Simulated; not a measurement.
Isolated molecules relaxed with PBE0-D4/def2-TZVP; ΔE leaves out vibrations. CCSD(T)/CBS adds triple-zeta CCSD(T) − MP2 to the extrapolated MP2 energy (def2 sets, frozen cores). DFT in def2-TZVPP. One conformer a species, not always the lowest.

Consider the cleavage of the Si–Si bond: `F[SiH2][SiH]1C[SiH2]1` + `OCF` → `FCO[SiH2]F` + `C1[SiH2][SiH2]1`.

Q: Is it downhill or uphill in electronic energy at CCSD(T)/CBS, and by how much? (An estimate is asked.)

A: the program gave: Downhill: ΔE = -1.00 eV.

Q: What do these levels give: ωB97X-V, MP2/def2-TZVPP, MP2/def2-QZVPP, SCS-MP2/def2-QZVPP, HF/CBS(def2), CCSD/CBS(def2)? (An estimate is asked.)

A: Computed: ωB97X-V -1.01, MP2/def2-TZVPP -1.06, MP2/def2-QZVPP -1.06, SCS-MP2/def2-QZVPP -1.11, HF/CBS(def2) -1.31, CCSD/CBS(def2) -1.05 eV.

Largest T1 diagnostic among the species: 0.013.

In def2-TZVPP, CCSD(T) changes the Hartree–Fock value by +0.27 eV (the triples alone add +0.04 eV) and MP2 changes it by +0.22 eV. From PBE to PBE0 (25 % exact exchange), in def2-TZVPP and without D4, ΔE moves by −0.09 eV.

Wall times of runs on species here (6 to 12 atoms): PBE0-D4/def2-TZVPP single point (4 runs), 0.9 to 3.7 s each; PBE0-D4/def2-TZVP vibrational analysis (3 runs), 24 to 88 s each. They ran on 2 to 4 threads of AMD EPYC 7B13 or Arm Neoverse V1 (where recorded). Some hosts were shared, so the times are rough. The program was a development build.
